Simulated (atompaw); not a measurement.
# Cutoff test, Ga, PAW (atompaw)

| Item | Value |
| --- | --- |
| Element | gallium |
| Generator | atompaw 4.2.0.5 |
| Type | PAW |
| Functional | PBE |
| Relativity | scalar-relativistic |
| Frozen core | [Ne] |
| Valence charge | 21 |
| Reference configuration | 3s2 3p6 3d10 4s2 4p0 (charge +1) |
| Partial waves | 3s (bound); 4s (bound); 3p (bound); 4p (bound, empty); 3d (bound); 3d channel at -1.35 Ry |
| Local potential | troulliermartins scheme with l = 3 at 1 Ry, radius 1.00 bohr |
| Core correction | smooth core density matched at 1.15 bohr |
| Augmentation charge | gaussian compensation charge, radius 0.95 bohr; PAW radius 1.30 bohr; waves and projectors: bloechl |

The pseudo-atom Hamiltonian at the reference potential is diagonalised in spherical Bessel functions j_l(qr) that vanish at 20 bohr, with q² up to the cutoff. All-electron valence levels (Ry): 3s -11.4957, 4s -1.2004, 3p -7.8749, 4p -0.6665, 3d -2.0155.

Task: How do the lowest levels (Ry) of each channel move with the cutoff, and are there ghosts?

Result:

```tsv
cutoff (Ry)	s #1	s #2	p #1	p #2	d #1	d #2	f #1	Σ f·Δε (mRy)
8	-4.0011	-0.6737	-1.8119	-0.3125	-0.2382	-0.0818	-0.0489	70194.1
15	-5.7317	-0.9055	-2.9543	-0.4048	-0.3352	-0.1065	-0.0489	58444.5
21	-7.8335	-1.0738	-3.7544	-0.4572	-0.6711	-0.1449	-0.0489	45745.5
35	-10.3820	-1.1736	-5.7446	-0.5666	-1.4414	-0.1724	-0.0489	20803.7
50	-11.2790	-1.1936	-6.9314	-0.6221	-1.8358	-0.1794	-0.0489	7905.5
60	-11.4156	-1.1969	-7.3511	-0.6409	-1.9196	-0.1807	-0.0489	4268.7
90	-11.4797	-1.1997	-7.8163	-0.6627	-1.9985	-0.1816	-0.0489	555.3
120	-11.4832	-1.1998	-7.8717	-0.6662	-2.0113	-0.1817	-0.0489	88.0
180	-11.4945	-1.2003	-7.8737	-0.6664	-2.0153	-0.1819	-0.0489	11.7
230	-11.4956	-1.2004	-7.8747	-0.6664	-2.0154	-0.1830	-0.0489	2.3
350	-11.4957	-1.2004	-7.8749	-0.6665	-2.0155	-0.1840	-0.0489	0.1
400	-11.4957	-1.2004	-7.8749	-0.6665	-2.0155	-0.1840	-0.0489	0.0
```

Result: no extra level below or beside the all-electron valence levels (s, p, d, f tested); 10 mRy is reached at 200 Ry and 1 mRy at 260 Ry.

The atompaw run behind this took 4.9 s of wall time on one thread (processor not recorded).
